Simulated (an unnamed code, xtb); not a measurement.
Stretching the Ga1–H2 bond in FGaH2 (SMILES [F][GaH2]) (multiplicity 1 held, fragments rigid). Energies count from the point at 1.556 Å.
Geometry at that point (charge 0, multiplicity 1):
```json
[
 {"atom": "Ga", "x (Å)": "-0.1531", "y (Å)": "-0.2983", "z (Å)": "0.0991"},
 {"atom": "H", "x (Å)": "0.6238", "y (Å)": "-1.0578", "z (Å)": "1.2132"},
 {"atom": "H", "x (Å)": "-1.4763", "y (Å)": "-0.6025", "z (Å)": "-0.6615"},
 {"atom": "F", "x (Å)": "0.6222", "y (Å)": "1.2119", "z (Å)": "-0.4027"}
]
```

| level | energy at R = 4.980 Å (kcal/mol) | cost |
|---|---|---|
| GFN2-xTB | 85.02 | - |
| R-HF/cc-pVDZ | 162.97 | - |
| U-HF/cc-pVDZ | 64.00 | - |
| R-MP2/cc-pVDZ | 109.22 | - |
| U-MP2/cc-pVDZ | 76.86 | - |
| R-SCS-MP2/cc-pVDZ | 99.82 | - |
| U-SCS-MP2/cc-pVDZ | 79.44 | - |
| R-CCSD/cc-pVDZ | 87.47 | - |
| U-CCSD/cc-pVDZ | 80.02 | - |
| R-CCSD(T)/cc-pVDZ | 74.73 | - |
| U-CCSD(T)/cc-pVDZ | 79.91 | - |
| R-CCSDT/cc-pVDZ | 80.43 | - |
| R-CCSDT(Q)/cc-pVDZ | 79.66 | - |
| CASSCF(2,2)/cc-pVDZ | 74.29 | - |
| SC-NEVPT2 on CASSCF(2,2)/cc-pVDZ | 77.14 | ×1 |
| FIC-NEVPT4(SD) on CASSCF(2,2)/cc-pVDZ | 79.90 | ×1 |
| FIC-MRCISD on CASSCF(2,2)/cc-pVDZ | 80.14 | - |
| FIC-MRCISD+Q on CASSCF(2,2)/cc-pVDZ | 80.54 | ×1 |

The rows run from 64.00 (U-HF/cc-pVDZ) to 162.97 kcal/mol (R-HF/cc-pVDZ). In cc-pVDZ the value moves R-HF 162.97, R-MP2 109.22, R-CCSD 87.47, R-CCSD(T) 74.73, a shift of -88.24 from R-HF to R-CCSD(T). The last two values are failures of the method, not the bond's true energy: at 4.980 Å the closed-shell reference breaks down, so R-CCSD ends too high and R-CCSD(T) overshoots and falls too low, against 79.66 kcal/mol from R-CCSDT(Q), 79.91 from U-CCSD(T) and 80.54 from FIC-MRCISD+Q.

R- and RO- levels are restricted; in cc, def2 and unpolarised 6-31G sets they are followed outwards from rest. Unrestricted levels (U-) break spin symmetry where that is lower. Active spaces are followed from a long bond inwards. Levels need not reach the same state.

Correlated levels freeze the cores. Filled d and f shells under p-block atoms count as core.

Doubts at one or more of the structures used: a restricted determinant that unrestricted orbitals would lower (R-HF/cc-pVDZ, R-MP2/cc-pVDZ, R-SCS-MP2/cc-pVDZ, R-CCSD/cc-pVDZ, R-CCSD(T)/cc-pVDZ, R-CCSDT/cc-pVDZ, R-CCSDT(Q)/cc-pVDZ); a spin-contaminated determinant (U-HF/cc-pVDZ, U-MP2/cc-pVDZ, U-SCS-MP2/cc-pVDZ, U-CCSD/cc-pVDZ, U-CCSD(T)/cc-pVDZ); other coupled-cluster roots lie near (R-CCSD/cc-pVDZ, R-CCSD(T)/cc-pVDZ, R-CCSDT/cc-pVDZ, R-CCSDT(Q)/cc-pVDZ); T1 above 0.05 (R-CCSD/cc-pVDZ, R-CCSD(T)/cc-pVDZ, R-CCSDT/cc-pVDZ, R-CCSDT(Q)/cc-pVDZ).

The values were computed with the unnamed code (Gaussian basis) for Hartree–Fock, density functionals and correlated methods; xtb for the GFN methods. Each number belongs to the level named beside it. The GFN methods have no spin term and hold the electronic entropy of 300 K.

Costs are rough ratios of core time to SC-NEVPT2 on CASSCF(2,2)/cc-pVDZ (about 1.9 s over the structures, on one shared machine); a dash marks a level with no comparable run of its own.

The unnamed code is an electronic-structure program.
